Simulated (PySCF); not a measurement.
PySCF input file for C4H7F, SMILES F/C(=C/C)C, PBE/def2-TZVP. Geometry optimised at ωB97X-D3(BJ)/def2-SVP.

```python
import numpy as np
from pyscf import gto, scf, dft, lo
from pyscf.data import radii
from pyscf.prop.polarizability import rks as pol

mol = gto.M(
    atom='''
    C    -0.11432989    2.06282625    0.00000000
    C     0.63350726    0.76053449   -0.00000001
    C     0.10418899   -0.46279651    0.00000000
    C    -1.32495147   -0.89904844   -0.00000000
    F     0.93989441   -1.52732179    0.00000000
    H     0.14716241    2.66544903   -0.88579523
    H    -1.20492432    1.92465933   -0.00000000
    H     0.14716241    2.66544903    0.88579524
    H     1.72844061    0.80451019   -0.00000000
    H    -1.52696451   -1.51898738   -0.88822576
    H    -1.52696452   -1.51898739    0.88822576
    H    -2.01345108   -0.04529146   -0.00000000
    ''',
    basis='def2-TZVP',
    charge=0,
    spin=0,
    symmetry=True,
    max_memory=1600,
    verbose=4,
)
mf = dft.RKS(mol, xc='pbe').density_fit(auxbasis='def2-universal-jkfit')
mf.grids.level = 3
mf.conv_tol = 1e-10
mf.max_cycle = 100
mf.kernel()
mf.analyze()

# [left out here: the lines that compute and print the populations, bond orders and multipoles]
```

Output:

```
PySCF version 2.14.0

[INPUT] verbose = 4
[INPUT] num. atoms = 12
[INPUT] num. electrons = 40
[INPUT] charge = 0
[INPUT] spin (= nelec alpha-beta = 2S) = 0
[INPUT] symmetry True subgroup None
[INPUT] Mole.unit = angstrom
[INPUT] Symbol           X                Y                Z      unit          X                Y                Z       unit  Magmom
[INPUT]  1 C     -0.114329890000   2.062826250000   0.000000000000 AA   -0.216052179952   3.898176655064   0.000000000000 Bohr   0.0
[INPUT]  2 C      0.633507260000   0.760534490000  -0.000000010000 AA    1.197155219324   1.437201894386  -0.000000018897 Bohr   0.0
[INPUT]  3 C      0.104188990000  -0.462796510000   0.000000000000 AA    0.196888656295  -0.874558655305   0.000000000000 Bohr   0.0
[INPUT]  4 C     -1.324951470000  -0.899048440000   0.000000000000 AA   -2.503795406640  -1.698955324317   0.000000000000 Bohr   0.0
[INPUT]  5 F      0.939894410000  -1.527321790000   0.000000000000 AA    1.776143020910  -2.886219887180   0.000000000000 Bohr   0.0
[INPUT]  6 H      0.147162410000   2.665449030000  -0.885795230000 AA    0.278096650731   5.036968665688  -1.673910387146 Bohr   0.0
[INPUT]  7 H     -1.204924320000   1.924659330000   0.000000000000 AA   -2.276976965628   3.637079016789   0.000000000000 Bohr   0.0
[INPUT]  8 H      0.147162410000   2.665449030000   0.885795240000 AA    0.278096650731   5.036968665688   1.673910406043 Bohr   0.0
[INPUT]  9 H      1.728440610000   0.804510190000   0.000000000000 AA    3.266279375476   1.520303923522   0.000000000000 Bohr   0.0
[INPUT] 10 H     -1.526964510000  -1.518987380000  -0.888225760000 AA   -2.885544725831  -2.870470134871  -1.678503423184 Bohr   0.0
[INPUT] 11 H     -1.526964520000  -1.518987390000   0.888225760000 AA   -2.885544744728  -2.870470153768   1.678503423184 Bohr   0.0
[INPUT] 12 H     -2.013451080000  -0.045291460000   0.000000000000 AA   -3.804871106410  -0.085588455182   0.000000000000 Bohr   0.0

nuclear repulsion = 172.909188674764
point group symmetry = Cs
symmetry origin: [ 1.41729456e-09 -9.44863040e-10 -2.36215766e-09]
symmetry axis x: [ 1.00000000e+00  1.24295268e-10 -1.46105420e-09]
symmetry axis y: [ 1.24295268e-10 -1.00000000e+00  3.65799470e-10]
symmetry axis z: [-1.46105420e-09 -3.65799426e-10 -1.00000000e+00]
num. orbitals of irrep A' = 132
num. orbitals of irrep A" = 65
number of shells = 83
number of NR pGTOs = 286
number of NR cGTOs = 197
basis = def2-TZVP
ecp = {}


[settings echo left out]
init E= -256.47256112704
HOMO (A") = -0.278670080015631  LUMO (A") = -0.0664269641166551  gap/eV = 5.77543
cycle= 1 E= -256.161784673418  delta_E= 0.311  |g|= 0.642  |ddm|= 2.59
HOMO (A") = -0.140634274833549  LUMO (A') = 0.0409559799486239  gap/eV = 4.94132
cycle= 2 E= -256.018381111603  delta_E= 0.143  |g|= 1.03  |ddm|= 1.59
HOMO (A") = -0.200535115552732  LUMO (A") = -0.00113374838863278  gap/eV = 5.42599
cycle= 3 E= -256.242465558785  delta_E= -0.224  |g|= 0.195  |ddm|= 1.08
HOMO (A") = -0.208946198982593  LUMO (A") = -0.0122945158977255  gap/eV = 5.35116
cycle= 4 E= -256.251355254101  delta_E= -0.00889  |g|= 0.0751  |ddm|= 0.207
HOMO (A") = -0.208579078475319  LUMO (A") = -0.0114755626659248  gap/eV = 5.36346
cycle= 5 E= -256.252605874008  delta_E= -0.00125  |g|= 0.028  |ddm|= 0.0746
HOMO (A") = -0.207024165263571  LUMO (A") = -0.009858286622904  gap/eV = 5.36516
cycle= 6 E= -256.252743793452  delta_E= -0.000138  |g|= 0.0069  |ddm|= 0.0236
HOMO (A") = -0.207176244973881  LUMO (A") = -0.0101421443316683  gap/eV = 5.36157
cycle= 7 E= -256.25275348295  delta_E= -9.69e-06  |g|= 0.00098  |ddm|= 0.00609
HOMO (A") = -0.207286103841464  LUMO (A") = -0.0102368276258011  gap/eV = 5.36198
cycle= 8 E= -256.252753662328  delta_E= -1.79e-07  |g|= 0.00039  |ddm|= 0.00112
HOMO (A") = -0.20725611847685  LUMO (A") = -0.0102067412100698  gap/eV = 5.36199
cycle= 9 E= -256.252753697852  delta_E= -3.55e-08  |g|= 6.5e-05  |ddm|= 0.000341
HOMO (A") = -0.20725911853689  LUMO (A") = -0.0102102071181761  gap/eV = 5.36197
cycle= 10 E= -256.252753698769  delta_E= -9.17e-10  |g|= 1.05e-05  |ddm|= 6.38e-05
HOMO (A") = -0.207259173305194  LUMO (A") = -0.0102104884825414  gap/eV = 5.36197
cycle= 11 E= -256.252753698793  delta_E= -2.36e-11  |g|= 5.3e-06  |ddm|= 1.52e-05
HOMO (A") = -0.207258623483758  LUMO (A") = -0.0102099274970372  gap/eV = 5.36197
Extra cycle  E= -256.252753698785  delta_E= 7.84e-12  |g|= 7.8e-06  |ddm|= 1.14e-05
converged SCF energy = -256.252753698785
**** SCF Summaries ****
Total Energy =                        -256.252753698784772
Nuclear Repulsion Energy =             172.909188674763556
One-electron Energy =                 -691.650531324437679
Two-electron Energy =                  262.488588950889380
Two-electron Coulomb Energy =          296.929569339179693
DFT Exchange-Correlation Energy =      -34.440980388290328
HOMO-LUMO gap [eV] =                     5.361968131232289
Wave-function symmetry = A'
occupancy for each irrep:     A'   A"
                              16    4
[...]
pop of  1 C 1s            1.99985
pop of  1 C 2s            0.98741
pop of  1 C 3s            0.00367
pop of  1 C 4s            0.00049
pop of  1 C 5s            0.00008
pop of  1 C 2px           1.08259
pop of  1 C 2py           1.01236
pop of  1 C 2pz           1.07537
pop of  1 C 3px           0.00360
pop of  1 C 3py           0.00546
pop of  1 C 3pz           0.00469
pop of  1 C 4px           0.00059
pop of  1 C 4py           0.00104
pop of  1 C 4pz           0.00029
pop of  1 C 3dxy          0.00152
pop of  1 C 3dyz          0.00079
pop of  1 C 3dz^2         0.00186
pop of  1 C 3dxz          0.00020
pop of  1 C 3dx2-y2       0.00092
pop of  1 C 4dxy          0.00032
pop of  1 C 4dyz          0.00014
pop of  1 C 4dz^2         0.00007
pop of  1 C 4dxz          0.00007
pop of  1 C 4dx2-y2       0.00052
pop of  1 C 4f-3          0.00019
pop of  1 C 4f-2          0.00006
pop of  1 C 4f-1          0.00048
pop of  1 C 4f+0          0.00032
pop of  1 C 4f+1          0.00046
pop of  1 C 4f+2          0.00002
pop of  1 C 4f+3          0.00099
pop of  2 C 1s            1.99986
pop of  2 C 2s            0.93314
pop of  2 C 3s            0.00580
pop of  2 C 4s            0.00040
pop of  2 C 5s            0.00013
pop of  2 C 2px           0.87658
pop of  2 C 2py           0.85420
pop of  2 C 2pz           1.02853
pop of  2 C 3px           0.00719
pop of  2 C 3py           0.00843
pop of  2 C 3pz           0.00199
pop of  2 C 4px           0.00035
pop of  2 C 4py           0.00081
pop of  2 C 4pz           0.00019
pop of  2 C 3dxy          0.00139
pop of  2 C 3dyz          0.00353
pop of  2 C 3dz^2         0.00148
pop of  2 C 3dxz          0.00106
pop of  2 C 3dx2-y2       0.00290
pop of  2 C 4dxy          0.00078
pop of  2 C 4dyz          0.00002
pop of  2 C 4dz^2         0.00007
pop of  2 C 4dxz          0.00014
pop of  2 C 4dx2-y2       0.00039
pop of  2 C 4f-3          0.00044
pop of  2 C 4f-2          0.00006
pop of  2 C 4f-1          0.00063
pop of  2 C 4f+0          0.00043
pop of  2 C 4f+1          0.00049
pop of  2 C 4f+2          0.00005
pop of  2 C 4f+3          0.00068
pop of  3 C 1s            1.99985
pop of  3 C 2s            1.02922
pop of  3 C 3s            0.00266
pop of  3 C 4s            0.00104
pop of  3 C 5s            0.00004
pop of  3 C 2px           1.04820
pop of  3 C 2py           1.13102
pop of  3 C 2pz           1.13737
pop of  3 C 3px           0.00392
pop of  3 C 3py           0.00323
pop of  3 C 3pz           0.00194
pop of  3 C 4px           0.00074
pop of  3 C 4py           0.00032
pop of  3 C 4pz           0.00016
pop of  3 C 3dxy          0.00110
pop of  3 C 3dyz          0.00126
pop of  3 C 3dz^2         0.00101
pop of  3 C 3dxz          0.00027
pop of  3 C 3dx2-y2       0.00094
pop of  3 C 4dxy          0.00044
pop of  3 C 4dyz          0.00018
pop of  3 C 4dz^2         0.00010
pop of  3 C 4dxz          0.00007
pop of  3 C 4dx2-y2       0.00015
pop of  3 C 4f-3          0.00032
pop of  3 C 4f-2          0.00007
pop of  3 C 4f-1          0.00121
pop of  3 C 4f+0          0.00002
pop of  3 C 4f+1          0.00012
pop of  3 C 4f+2          0.00007
pop of  3 C 4f+3          0.00049
pop of  4 F 1s            1.99995
pop of  4 F 2s            1.83638
pop of  4 F 3s            0.00436
pop of  4 F 4s            0.00054
pop of  4 F 5s            0.00002
pop of  4 F 2px           1.80130
pop of  4 F 2py           1.69650
pop of  4 F 2pz           1.91015
pop of  4 F 3px           0.00301
pop of  4 F 3py           0.00243
pop of  4 F 3pz           0.00179
pop of  4 F 4px           0.00009
pop of  4 F 4py           0.00008
pop of  4 F 4pz           0.00012
pop of  4 F 3dxy          0.00276
pop of  4 F 3dyz          0.00083
pop of  4 F 3dz^2         0.00101
pop of  4 F 3dxz          0.00053
pop of  4 F 3dx2-y2       0.00122
pop of  4 F 4dxy          0.00030
pop of  4 F 4dyz          0.00005
pop of  4 F 4dz^2         0.00013
pop of  4 F 4dxz          0.00005
pop of  4 F 4dx2-y2       0.00012
pop of  4 F 4f-3          0.00006
pop of  4 F 4f-2          0.00004
pop of  4 F 4f-1          0.00005
pop of  4 F 4f+0          0.00002
pop of  4 F 4f+1          0.00003
pop of  4 F 4f+2          0.00000
pop of  4 F 4f+3          0.00011
pop of  5 H 1s            0.86766
pop of  5 H 2s            0.00379
pop of  5 H 3s            0.00247
pop of  5 H 2px           0.00012
pop of  5 H 2py           0.00022
pop of  5 H 2pz           0.00039
pop of  6 H 1s            0.87816
pop of  6 H 2s            0.00337
pop of  6 H 3s            0.00220
pop of  6 H 2px           0.00058
pop of  6 H 2py           0.00008
pop of  6 H 2pz           0.00005
pop of  7 H 1s            0.86766
pop of  7 H 2s            0.00379
pop of  7 H 3s            0.00247
pop of  7 H 2px           0.00012
pop of  7 H 2py           0.00022
pop of  7 H 2pz           0.00039
pop of  8 H 1s            0.86476
pop of  8 H 2s            0.00529
pop of  8 H 3s            0.00269
pop of  8 H 2px           0.00066
pop of  8 H 2py           0.00011
pop of  8 H 2pz           0.00030
pop of  9 H 1s            0.85816
pop of  9 H 2s            0.00449
pop of  9 H 3s            0.00263
pop of  9 H 2px           0.00009
pop of  9 H 2py           0.00023
pop of  9 H 2pz           0.00039
pop of  10 H 1s           0.85816
pop of  10 H 2s           0.00449
pop of  10 H 3s           0.00263
pop of  10 H 2px          0.00009
pop of  10 H 2py          0.00023
pop of  10 H 2pz          0.00039
pop of  11 H 1s           0.86414
pop of  11 H 2s           0.00348
pop of  11 H 3s           0.00232
pop of  11 H 2px          0.00035
pop of  11 H 2py          0.00037
pop of  11 H 2pz          0.00004
 [note: PySCF takes these on meta-Lowdin orbitals]
 ** Mulliken atomic charges  **
charge of    0C =     -0.33970
charge of    1C =     -0.18640
charge of    2C =      0.26787
charge of    3C =     -0.36751
charge of    4F =     -0.26404
charge of    5H =      0.12535
charge of    6H =      0.11556
charge of    7H =      0.12535
charge of    8H =      0.12620
charge of    9H =      0.13401
charge of   10H =      0.13401
charge of   11H =      0.12930
Dipole moment(X, Y, Z, Debye): -1.23851,  1.02412,  0.00000
Mulliken charges [-0.3149 -0.1905  0.2006 -0.3556 -0.1767  0.1246  0.1044  0.1246  0.109
  0.1319  0.1319  0.1106] spin [0. 0. 0. 0. 0. 0. 0. 0. 0. 0. 0. 0.]
lowdin charges [-0.3016 -0.2053 -0.3438 -0.2768  0.1881  0.1301  0.1236  0.1301  0.1495
  0.137   0.137   0.1319] spin [0. 0. 0. 0. 0. 0. 0. 0. 0. 0. 0. 0.]
meta_lowdin charges [-0.3397 -0.1864  0.2679 -0.3675 -0.264   0.1254  0.1156  0.1254  0.1262
  0.134   0.134   0.1293] spin [0. 0. 0. 0. 0. 0. 0. 0. 0. 0. 0. 0.]
IAO charges [-0.4247 -0.217   0.2767 -0.4535 -0.2733  0.1541  0.1426  0.1541  0.1571
  0.1639  0.1639  0.1561] spin [0. 0. 0. 0. 0. 0. 0. 0. 0. 0. 0. 0.]
bond order C1-C2: Mayer 0.972, Wiberg (Lowdin) 1.310
bond order C1-C3: Mayer 0.050, Wiberg (Lowdin) 0.223
bond order C2-C3: Mayer 1.871, Wiberg (Lowdin) 1.961
bond order C2-C4: Mayer 0.024, Wiberg (Lowdin) 0.203
bond order C3-C4: Mayer 1.009, Wiberg (Lowdin) 1.283
bond order C2-F5: Mayer 0.034, Wiberg (Lowdin) 0.187
bond order C3-F5: Mayer 1.036, Wiberg (Lowdin) 1.684
bond order C4-F5: Mayer -0.003, Wiberg (Lowdin) 0.121
bond order C1-H6: Mayer 0.953, Wiberg (Lowdin) 0.892
bond order C1-H7: Mayer 0.969, Wiberg (Lowdin) 0.894
bond order C1-H8: Mayer 0.953, Wiberg (Lowdin) 0.892
bond order C2-H9: Mayer 0.946, Wiberg (Lowdin) 0.815
bond order C3-H9: Mayer 0.009, Wiberg (Lowdin) 0.128
bond order C4-H10: Mayer 0.949, Wiberg (Lowdin) 0.883
bond order C4-H11: Mayer 0.949, Wiberg (Lowdin) 0.883
bond order C4-H12: Mayer 0.956, Wiberg (Lowdin) 0.886
dipole / D [-1.2385  1.0241  0.    ] traceless quadrupole (Buckingham) / D A [[ 1.2217  3.2982 -0.    ]
 [ 3.2982 -0.186   0.    ]
 [-0.      0.     -1.0357]]
ESP charges [-0.2753 -0.2268  0.2813 -0.4965 -0.1996  0.1036  0.0955  0.1036  0.1345
  0.1619  0.1619  0.1558]
Isotropic polarizability 52.2390037982
Polarizability anisotropy 23.7531826266
 [note: both in bohr^3; PySCF takes this anisotropy from the diagonal elements only. The tensor has xy = 6.32 in this frame, so the rotation-invariant anisotropy is larger]
```

The run converged.
